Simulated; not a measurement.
Computed with an electronic-structure code on PBE0-D4/def2-TZVP structures; ΔE is electronic, products minus reactants. CCSD(T)/CBS adds triple-zeta CCSD(T) − MP2 to the extrapolated MP2 energy (def2 sets, frozen cores). DFT in def2-TZVPP. One conformer a species, not always the lowest.

`C=N[SiH](C)[SiH3]` + `NB(N)O` → `NB(N)O[SiH3]` + `C=N[SiH2]C`  (cleavage of the Si–Si bond)

```csv
level,ΔE (kJ/mol)
PBE-D4,-74.0
r2SCAN-D4,-93.5
PBE0,-84.0
SCS-MP2/def2-TZVPP,-111.7
HF/def2-QZVPP,-130.4
MP2/def2-QZVPP,-107.1
HF/CBS(def2),-130.7
CCSD/CBS(def2),-103.6
```

Q: What does CCSD(T)/CBS give? (Best estimate.)

A: the program gave: -99.9 kJ/mol. The listed levels differ from it by 25.9, 6.4, 15.9, -11.8, -30.5, -7.2, -30.8, -3.7 kJ/mol.

Largest T1 diagnostic among the species: 0.013.

In def2-TZVPP, CCSD(T) changes the Hartree–Fock value by +28.2 kJ/mol (the triples alone add +3.7 kJ/mol) and MP2 changes it by +21.9 kJ/mol. From PBE to PBE0 (25 % exact exchange), in def2-TZVPP and without D4, ΔE moves by −8.1 kJ/mol.

CCSD(T)/CBS has its own doubt, a few kJ/mol and more with outer-core shells, so smaller differences from it don't rank the levels.

Wall times of runs on species here (9 to 14 atoms): PBE-D4/def2-TZVPP single point (4 runs), 2.4 to 5.5 s each; CCSD(T)/def2-TZVPP single point (4 runs), 74 s to 22 min each. They ran on 2 to 4 threads of Arm Neoverse N1 or Arm Neoverse V1 (where recorded). Some hosts were shared with other jobs. The program was a development build.
